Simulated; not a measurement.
All-electron atom: Es67+ in [Ar] 3d10 4s2 4p2 (the NIST ground configuration).

Method: scalar-relativistic Kohn-Sham, SCAN, spin-polarised, spherical densities, finite nucleus; open shells are filled with parallel spins first (spin-orbit coupling, left out, can overturn this in heavy ions); meta-GGA in the generalised Kohn-Sham scheme; Fermi nuclear charge, rms radius 5.85 fm (estimated from 0.836 A^(1/3) + 0.57 fm); computed with a radial shooting solver on a logarithmic mesh with Libxc functionals.

Energy parts (eV):
part                       energy
total                  -809781.36
kinetic                1005799.53
electron-nucleus      -1928406.48
Hartree                 122815.75
exchange-correlation     -9990.16

Orbitals (lengths in bohr, moments of r in powers of bohr; <r^-3> diverges for s and p1/2; r(90%) holds 90 % of the orbital's charge):
\begin{tabular}{lrrrrr}
orbital & occ. & eigenvalue (eV) & <r^4> & r(90%) & <r^-3> \\ \hline
1s up & 1 & -143504.2 & 1.312e-07 & 0.0228 & - \\
1s down & 1 & -143500.6 & 1.312e-07 & 0.0228 & - \\
2s up & 1 & -31126.43 & 0.00001712 & 0.0800 & - \\
2s down & 1 & -31124.16 & 0.00001712 & 0.0800 & - \\
2p up & 3 & -25965.11 & 0.00001685 & 0.0796 & 65670 \\
2p down & 3 & -25961.71 & 0.00001685 & 0.0796 & 65660 \\
3s up & 1 & -11045.36 & 0.0005609 & 0.191 & - \\
3s down & 1 & -11042.48 & 0.0005603 & 0.191 & - \\
3p up & 3 & -9610.978 & 0.0006888 & 0.201 & 17180 \\
3p down & 3 & -9607.491 & 0.0006871 & 0.201 & 17170 \\
3d up & 5 & -8551.538 & 0.0005169 & 0.188 & 1783 \\
3d down & 5 & -8547.320 & 0.0005156 & 0.188 & 1783 \\
4s up & 1 & -5426.569 & 0.007683 & 0.364 & - \\
4s down & 1 & -5403.707 & 0.007665 & 0.364 & - \\
4p up & 2 & -4888.666 & 0.009641 & 0.386 & 6182 \\
\end{tabular}

The highest occupied level is 4p up at -4888.7 eV. The electron density at the nucleus is 1.257e+07 e/bohr^3 (large components only). The spin density at the nucleus is -62.6 e/bohr^3 (1s -121.9, 2s 80.6, 3s 229.9, 4s -251.3). Summed over all electrons, <r^2> = 0.6790 bohr^2, which gives a Langevin (diamagnetic) susceptibility term of -0.538 x 10^-6 cm^3/mol. The density falls to 0.001 e/bohr^3 at r = 0.69 bohr. Spin moment in Bohr magnetons: 2.

Empty levels of this run are not shown, since the potential may be unsettled where no density lies.

Timing: the calculation behind this needed 0.35 s of wall time on one thread (processor not recorded).
